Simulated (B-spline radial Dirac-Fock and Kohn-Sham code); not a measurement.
X-ray scattering factor of Po²⁰⁺

System: the Po²⁰⁺ ion, [Kr] 4d10 4f14 5s2 5p2.

These are calculated numbers from a B-spline atomic structure program; the model is relativistic Hartree-Fock (Dirac-Fock) wave functions, averaged over the configuration. f₀ is the Fourier transform of the spherical electron density, S the Waller-Hartree incoherent function, and s = sin θ/λ.

| s (Å⁻¹) | f₀ | S |
| --- | --- | --- |
| 0 | 64.000 | 0.000 |
| 0.05 | 63.827 | 0.156 |
| 0.06 | 63.752 | 0.224 |
| 0.08 | 63.560 | 0.395 |
| 0.09 | 63.444 | 0.498 |
| 0.11 | 63.173 | 0.738 |
| 0.14 | 62.671 | 1.175 |
| 0.17 | 62.059 | 1.699 |
| 0.21 | 61.084 | 2.510 |
| 0.25 | 59.944 | 3.427 |
| 0.31 | 57.968 | 4.940 |
| 0.38 | 55.348 | 6.816 |
| 0.46 | 52.082 | 8.989 |
| 0.56 | 47.825 | 11.627 |
| 0.68 | 42.788 | 14.611 |
| 0.83 | 36.998 | 18.074 |
| 1.01 | 31.095 | 21.877 |
| 1.23 | 25.475 | 26.027 |
| 1.49 | 20.790 | 30.333 |
| 1.82 | 17.076 | 35.145 |
| 2.22 | 14.424 | 40.103 |
| 2.7 | 12.133 | 44.644 |
| 3.29 | 9.633 | 48.518 |

f₀ starts at the number of electrons, 64, and has fallen to half at s ≈ 0.98 Å⁻¹. The sum of ⟨r²⟩ over the electrons is 9.394 bohr².
